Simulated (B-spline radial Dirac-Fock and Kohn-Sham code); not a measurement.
**Es⁴⁺ in Watson spheres of different radius**

The computed values come from a radial atomic solver: Dirac-Fock ΔSCF + Breit + QED. The ion, [Rn] 5f9, sits in a hollow sphere of charge Q = -4, a simple model of the Madelung potential. Inside the sphere an electron's potential energy is raised by the constant 14.40·|Q|/R eV, so binding energies fall by about that much as long as the orbitals stay inside.

```
radius (Å)  14.40 |Q|/R (eV)   1s (eV)  2s (eV)  2p1/2 (eV)  2p3/2 (eV)  3s (eV)  3p1/2 (eV)  3p3/2 (eV)  3d3/2 (eV)  3d5/2 (eV)  4s (eV)  4p1/2 (eV)  4p3/2 (eV)  4d3/2 (eV)  4d5/2 (eV)  4f5/2 (eV)  4f7/2 (eV)  5s (eV)  5p1/2 (eV)  5p3/2 (eV)  5d3/2 (eV)  5d5/2 (eV)  5f (eV)  6s (eV)  6p1/2 (eV)  6p3/2 (eV)
       1.6             36.00  138412.6  26812.9     25884.9     20403.6   7010.0      6588.0      5290.7      4640.4      4392.1   1909.9      1714.7      1361.2      1054.3       991.2       585.4       568.5    459.6       377.9       288.5       166.3       152.8    19.91    76.70       49.00       32.41
       2.4             24.00  138424.5  26824.8     25896.8     20415.5   7021.9      6599.9      5302.6      4652.3      4403.9   1921.8      1726.6      1373.1      1066.2      1003.1       597.3       580.4    471.5       389.7       300.4       178.2       164.7    31.80    88.61       60.90       44.29
```

From the smallest to the largest radius 1s moves by +11.9 eV, while the constant potential alone would give +12.0 eV; the difference comes from charge outside the sphere and its screening.
